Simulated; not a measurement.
The numbers below are computed, except where a source is named.
Species: F2+. Configuration: [He] 2s2 2p3 (the NIST ground configuration).

Level of theory: scalar-relativistic Kohn-Sham, PBE, spin-unpolarised, spherical densities, point nucleus (a radial shooting solver on a logarithmic mesh with Libxc functionals).

Energy parts (hartree):
total: -97.62120
kinetic: 97.60158
electron-nucleus: -223.72984
Hartree: 37.59236
exchange-correlation: -9.08530

Orbitals (lengths in bohr, moments of r in powers of bohr; <r^-3> diverges for s and p1/2; r(max) is where P^2 peaks):
[
 {"orbital": "1s", "occ.": "2", "eigenvalue (hartree)": "-26.10146", "<r^-3>": "-", "r(max)": "0.1143", "<1/r>": "8.634", "<r^2>": "0.04190"},
 {"orbital": "2s", "occ.": "2", "eigenvalue (hartree)": "-2.49866", "<r^-3>": "-", "r(max)": "0.7355", "<1/r>": "1.585", "<r^2>": "1.006"},
 {"orbital": "2p", "occ.": "3", "eigenvalue (hartree)": "-1.80083", "<r^-3>": "10.47", "r(max)": "0.6528", "<1/r>": "1.473", "<r^2>": "1.010"}
]

The highest occupied level is 2p at -49.003 eV. Summed over all electrons, <r^2> = 5.126 bohr^2, which gives a Langevin (diamagnetic) susceptibility term of -4.06 x 10^-6 cm^3/mol. The density falls to 0.001 e/bohr^3 at r = 2.47 bohr.

The run behind this took 0.07 s of wall time on one thread (processor not recorded).
